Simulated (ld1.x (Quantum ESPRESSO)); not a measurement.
## An odd input for ld1.x (Quantum ESPRESSO) 7.5 (ytterbium)

Command:

```bash
ld1.x < Yb.in > Yb.out
```

Input:

```
&input
   title='Yb', zed=70., rel=2, dft='PBE', iswitch=3,
   config='[Xe] 4f13 5d1 6s1 6p0', rel_dist='average',
   nld=5, rlderiv=3.40, eminld=-7.0, emaxld=5.0, deld=0.02
 /
 &inputp
   pseudotype=3, lpaw=.true., tm=.true., lloc=-1,
   nlcc=.false.,
   which_augfun='BESSEL', rmatch_augfun=2.30,
   file_pseudopw='Yb.UPF', file_wfcaegen='ae.wfc', file_wfcncgen='nc.wfc', file_beta='beta', file_chi='chi', file_wfcusgen='us.wfc'
 /
6
5S  1  0   2.00   0.00  2.00  2.30  0.0
6S  2  0   1.00   0.00  2.00  2.30  0.0
5P  2  1   6.00   0.00  2.55  3.05  0.0
6P  3  1   0.00   0.00  2.55  3.05  0.0
5D  3  2   1.00   0.00  2.25  3.15  0.0
5D  3  2   0.00   0.20  2.25  3.15  0.0
 &test
   configts(1)='5s2 5p6 5d1 6s1 6p0'
 /
```

This is an input that runs to its end, with one change: rcloc left out although the local part is a smoothed all-electron potential. The unchanged file is no sound one. The ghost test of this file was not conclusive.

Problem. How does the run end?

Solution. The program refuses the input: "ld1_readin: rcloc must be positive".

```
Program LD1 v.7.5

 %%%%%%%%%%%%%%%%%%%%%%%%%%%%%%%%%%%%%%%%%%%%%%%%%%%%%%%%%%%%%%%%%%%%%%%%%%%%%%
     Error in routine ld1_readin (1):
     rcloc must be positive
 %%%%%%%%%%%%%%%%%%%%%%%%%%%%%%%%%%%%%%%%%%%%%%%%%%%%%%%%%%%%%%%%%%%%%%%%%%%%%%

     stopping ...
```
